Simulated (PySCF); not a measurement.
Computed shifts of a molecule C4H7NS, PySCF with PBE/pcSseg-1, GIAO, gas phase, equivalent atoms averaged, in ppm (number of nuclei): ¹³C: 202.4 (1), 114.9 (1), 112.4 (1), 23.5 (1). ¹⁵N: 70.6 (1). ¹H: 6.71 (1), 6.46 (1), 2.42 (3), 2.12 (2). References: ¹³C against TMS (σ = 182.0 ppm); ³³S against H2S (σ = 706.5 ppm); ¹⁵N against NH3 (σ = 267.0 ppm); ¹H against TMS (σ = 31.49 ppm), references at their B3LYP-D3(BJ)/def2-TZVP geometries, non-relativistic. Coordinates come from a r2SCAN-D4/def2-SVP optimisation. One conformer was computed; it need not be the lowest.

Problem. Pick the molecule that these values belong to.
A) CC1=NCCS1
B) CSC1=NCC1
C) C=C=C(N)SC
D) CSC=C=CN

Solution. D, CSC=C=CN
